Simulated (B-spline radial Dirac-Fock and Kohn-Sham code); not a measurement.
## The Sg atom: differential elastic cross section for electrons at 170 eV

Level of theory: relativistic (Dirac) partial waves in the static field of the Dirac-Fock atom with Furness-McCarthy exchange, without polarisation or absorption potentials; a radial atomic solver. Below a few hundred eV the neglected polarisation potential matters, most of all at small angles.

The run's input, task.json:

```json
{"items": [{
  "Z": 106,
  "q": 0,
  "cfg": [[1, 0, 2], [2, 0, 2], [2, 1, 6], [3, 0, 2], [3, 1, 6], [3, 2, 10], [4, 0, 2], [4, 1, 6], [4, 2, 10], [4, 3, 14], [5, 0, 2], [5, 1, 6], [5, 2, 10], [5, 3, 14], [6, 0, 2], [6, 1, 6], [6, 2, 4], [7, 0, 2]],
  "A": 269,
  "rrms": 5.9666,
  "do": "elastic",
  "energies": [[170.0, 0]],
  "theta": [0, 10, 20, 30, 40, 50, 60, 70, 80, 90, 100, 110, 120, 130, 140, 150, 160, 170, 180]
}]}
```

Command: `python xray2_run.py task.json out`

| θ (°) | dσ/dΩ (a₀²/sr) | Sherman function |
| --- | --- | --- |
| 0 | 97.5 | 0.000 |
| 10 | 42.9 | 0.010 |
| 20 | 5.06 | 0.005 |
| 30 | 0.391 | -0.484 |
| 40 | 0.613 | 0.089 |
| 50 | 0.908 | 0.341 |
| 60 | 0.460 | 0.572 |
| 70 | 0.0672 | -0.252 |
| 80 | 0.644 | -0.415 |
| 90 | 1.33 | -0.236 |
| 100 | 0.956 | -0.193 |
| 110 | 0.221 | -0.015 |
| 120 | 0.437 | 0.289 |
| 130 | 1.03 | 0.157 |
| 140 | 0.639 | 0.153 |
| 150 | 0.0664 | -0.412 |
| 160 | 1.57 | -0.081 |
| 170 | 4.91 | -0.024 |
| 180 | 6.74 | 0.000 |

The total elastic cross section is 20.5 a₀², the first transport cross section 10.6 a₀² and the second, weighted with (3/2) sin²θ, 8.97 a₀². The mean deflection is ⟨1 − cos θ⟩ = 0.515, and 26 % of the collisions scatter beyond 90°.

On this grid of angles the cross section has minima near 30°, 70°, 110°, 150°, from interference among the few low partial waves with large phase shifts.

Phase shifts modulo π (rad) for κ = −1 to −5: -0.045, 0.375, 0.756, 0.619, -0.684.

Values without a named source are computed, but for edge energies of neutral atoms, which are taken from tables.
